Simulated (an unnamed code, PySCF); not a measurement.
Caution: the restricted solution is unstable towards spin-unrestricted or complex orbitals, so a lower solution exists and this singlet may not be the ground state. This singlet is an excited state, 0.49 eV above the relaxed triplet at the level B3LYP/aug-cc-pVTZ // PBE0-D3(BJ)/def2-TZVPD (unnamed code).

```xyz
7

N      3.0943    -0.0645     0.1469
C      1.9857    -0.3101     0.4423
B      0.6136    -0.7075     0.9066
Si    -0.9923     0.1164     0.0909
H     -1.8715    -0.9618    -0.4795
H     -1.8272     0.7583     1.1640
H     -1.0025     1.1692    -1.0101
```

Charge -1, multiplicity 1.

**Question.** Give the Mulliken and meta-Löwdin atomic charges from PBE0-D3(BJ)/def2-TZVPD (PySCF).

**Answer.** 
```tsv
atom	Mulliken (e)	meta-Löwdin (e)
N1	-0.48	-0.35
C2	0.27	0.01
B3	-0.40	-0.52
Si4	-0.15	0.25
H5	-0.07	-0.11
H6	-0.07	-0.11
H7	-0.10	-0.17
```
